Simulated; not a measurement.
Results of a calculation; reference values are marked as such.
The niobium ion Nb11+, 30 electrons, occupied as [Ar] 3d10 4s2. Code: a radial shooting solver on a logarithmic mesh with Libxc functionals. Model: scalar-relativistic Kohn-Sham, B86b exchange with PBE correlation, spin-polarised, spherical densities, finite nucleus; Fermi nuclear charge, rms radius 4.324 fm.

Unscreened Slater integrals over Kohn-Sham orbitals (eV). They are taken over the spin-up orbitals. Empty in this configuration: 4p.

integral    value
F0(4s,4s)  23.882
F0(4s,3d)  30.071
G2(4s,3d)  2.7995
F0(4s,3p)  29.902
G1(4s,3p)  2.6881
F0(4s,3s)  29.904
G0(4s,3s)  2.0091
F0(4s,4p)  23.213
G1(4s,4p)  15.896
F0(3d,3d)  58.249
F2(3d,3d)  28.736
F4(3d,3d)  18.266
F0(3d,3p)  56.430
F2(3d,3p)  27.325
G1(3d,3p)  31.995
G3(3d,3p)  20.317
F0(3d,3s)  56.447
G2(3d,3s)  24.368
F0(3d,4p)  28.821
F2(3d,4p)  7.5843
G1(3d,4p)  2.5657
G3(3d,4p)  2.5073
F0(3p,3p)  55.478
F2(3p,3p)  27.958
F0(3p,3s)  55.471
G1(3p,3s)  36.611
F0(3p,4p)  28.660
F2(3p,4p)  7.7982
G0(3p,4p)  2.0939
G2(3p,4p)  2.5185
F0(3s,3s)  55.543
F0(3s,4p)  28.644
G1(3s,4p)  2.2807
F0(4p,4p)  22.612
F2(4p,4p)  12.019

Time and hardware: the calculation behind this took 0.24 s of wall time on one thread (processor not recorded).
